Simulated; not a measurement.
The numbers below are computed, except where a source is named.
All-electron atom: Es3+ in [Rn] 5f8 6d2 (not the ground configuration).

Level of theory: scalar-relativistic Kohn-Sham, PBE, spin-polarised, spherical densities, point nucleus; open shells are filled with parallel spins first (spin-orbit coupling, left out, can overturn this in heavy ions) (a radial shooting solver on a logarithmic mesh with Libxc functionals).

Energy parts (eV):
| part | energy |
|---|---|
| total | -920524.14 |
| kinetic | 1124674.38 |
| electron-nucleus | -2365354.98 |
| Hartree | 334826.05 |
| exchange-correlation | -14669.60 |

Orbitals (lengths in bohr, moments of r in powers of bohr; <r^-3> diverges for s and p1/2; r(max) is where P^2 peaks; r(90%) holds 90 % of the orbital's charge):
[
 {"orbital": "1s down", "occ.": "1", "eigenvalue (eV)": "-139417.9", "<r^-3>": "-", "r(max)": "0.007034", "r(90%)": "0.0227"},
 {"orbital": "1s up", "occ.": "1", "eigenvalue (eV)": "-139417.8", "<r^-3>": "-", "r(max)": "0.007034", "r(90%)": "0.0227"},
 {"orbital": "2s up", "occ.": "1", "eigenvalue (eV)": "-26861.91", "<r^-3>": "-", "r(max)": "0.04287", "r(90%)": "0.0801"},
 {"orbital": "2s down", "occ.": "1", "eigenvalue (eV)": "-26861.83", "<r^-3>": "-", "r(max)": "0.04287", "r(90%)": "0.0801"},
 {"orbital": "2p up", "occ.": "3", "eigenvalue (eV)": "-21643.39", "<r^-3>": "65420", "r(max)": "0.03757", "r(90%)": "0.0799"},
 {"orbital": "2p down", "occ.": "3", "eigenvalue (eV)": "-21643.32", "<r^-3>": "65420", "r(max)": "0.03757", "r(90%)": "0.0799"},
 {"orbital": "3s up", "occ.": "1", "eigenvalue (eV)": "-6969.510", "<r^-3>": "-", "r(max)": "0.1221", "r(90%)": "0.194"},
 {"orbital": "3s down", "occ.": "1", "eigenvalue (eV)": "-6968.571", "<r^-3>": "-", "r(max)": "0.1221", "r(90%)": "0.194"},
 {"orbital": "3p up", "occ.": "3", "eigenvalue (eV)": "-5547.173", "<r^-3>": "16340", "r(max)": "0.1269", "r(90%)": "0.207"},
 {"orbital": "3p down", "occ.": "3", "eigenvalue (eV)": "-5546.171", "<r^-3>": "16340", "r(max)": "0.1269", "r(90%)": "0.207"},
 {"orbital": "3d up", "occ.": "5", "eigenvalue (eV)": "-4462.060", "<r^-3>": "1685", "r(max)": "0.1042", "r(90%)": "0.195"},
 {"orbital": "3d down", "occ.": "5", "eigenvalue (eV)": "-4461.249", "<r^-3>": "1685", "r(max)": "0.1042", "r(90%)": "0.195"},
 {"orbital": "4s up", "occ.": "1", "eigenvalue (eV)": "-1880.656", "<r^-3>": "-", "r(max)": "0.2709", "r(90%)": "0.405"},
 {"orbital": "4s down", "occ.": "1", "eigenvalue (eV)": "-1880.035", "<r^-3>": "-", "r(max)": "0.2709", "r(90%)": "0.405"},
 {"orbital": "4p up", "occ.": "3", "eigenvalue (eV)": "-1418.073", "<r^-3>": "4469", "r(max)": "0.2936", "r(90%)": "0.446"},
 {"orbital": "4p down", "occ.": "3", "eigenvalue (eV)": "-1417.560", "<r^-3>": "4467", "r(max)": "0.2936", "r(90%)": "0.446"},
 {"orbital": "4d up", "occ.": "5", "eigenvalue (eV)": "-1004.828", "<r^-3>": "426.1", "r(max)": "0.2960", "r(90%)": "0.472"},
 {"orbital": "4d down", "occ.": "5", "eigenvalue (eV)": "-1004.246", "<r^-3>": "425.9", "r(max)": "0.2961", "r(90%)": "0.471"},
 {"orbital": "4f up", "occ.": "7", "eigenvalue (eV)": "-584.4894", "<r^-3>": "98.03", "r(max)": "0.2535", "r(90%)": "0.476"},
 {"orbital": "4f down", "occ.": "7", "eigenvalue (eV)": "-583.5712", "<r^-3>": "98.02", "r(max)": "0.2536", "r(90%)": "0.476"},
 {"orbital": "5s up", "occ.": "1", "eigenvalue (eV)": "-464.0564", "<r^-3>": "-", "r(max)": "0.5527", "r(90%)": "0.812"},
 {"orbital": "5s down", "occ.": "1", "eigenvalue (eV)": "-461.1554", "<r^-3>": "-", "r(max)": "0.5518", "r(90%)": "0.811"},
 {"orbital": "5p up", "occ.": "3", "eigenvalue (eV)": "-316.4419", "<r^-3>": "1145", "r(max)": "0.6188", "r(90%)": "0.927"},
 {"orbital": "5p down", "occ.": "3", "eigenvalue (eV)": "-312.7785", "<r^-3>": "1155", "r(max)": "0.6176", "r(90%)": "0.925"},
 {"orbital": "5d up", "occ.": "5", "eigenvalue (eV)": "-175.2315", "<r^-3>": "92.39", "r(max)": "0.6896", "r(90%)": "1.09"},
 {"orbital": "5d down", "occ.": "5", "eigenvalue (eV)": "-171.0282", "<r^-3>": "93.20", "r(max)": "0.6877", "r(90%)": "1.09"},
 {"orbital": "6s up", "occ.": "1", "eigenvalue (eV)": "-96.5398", "<r^-3>": "-", "r(max)": "1.142", "r(90%)": "1.74"},
 {"orbital": "6s down", "occ.": "1", "eigenvalue (eV)": "-92.5929", "<r^-3>": "-", "r(max)": "1.145", "r(90%)": "1.75"},
 {"orbital": "6p up", "occ.": "3", "eigenvalue (eV)": "-59.4636", "<r^-3>": "201.8", "r(max)": "1.368", "r(90%)": "2.17"},
 {"orbital": "6p down", "occ.": "3", "eigenvalue (eV)": "-56.1153", "<r^-3>": "196.0", "r(max)": "1.374", "r(90%)": "2.19"},
 {"orbital": "5f up", "occ.": "7", "eigenvalue (eV)": "-45.0838", "<r^-3>": "12.28", "r(max)": "0.8284", "r(90%)": "1.60"},
 {"orbital": "5f down", "occ.": "1", "eigenvalue (eV)": "-40.7710", "<r^-3>": "12.21", "r(max)": "0.8265", "r(90%)": "1.62"},
 {"orbital": "6d up", "occ.": "2", "eigenvalue (eV)": "-27.6257", "<r^-3>": "9.623", "r(max)": "1.839", "r(90%)": "3.17"},
 {"orbital": "6d down", "occ.": "0", "eigenvalue (eV)": "-25.1592", "<r^-3>": "8.945", "r(max)": "1.866", "r(90%)": "3.26"}
]

The highest occupied level is 6d up at -27.626 eV. Summed over all electrons, <r^2> = 53.51 bohr^2, which gives a Langevin (diamagnetic) susceptibility term of -42.4 x 10^-6 cm^3/mol.

Timing: the run behind this needed 0.42 s of wall time on one thread (processor not recorded).
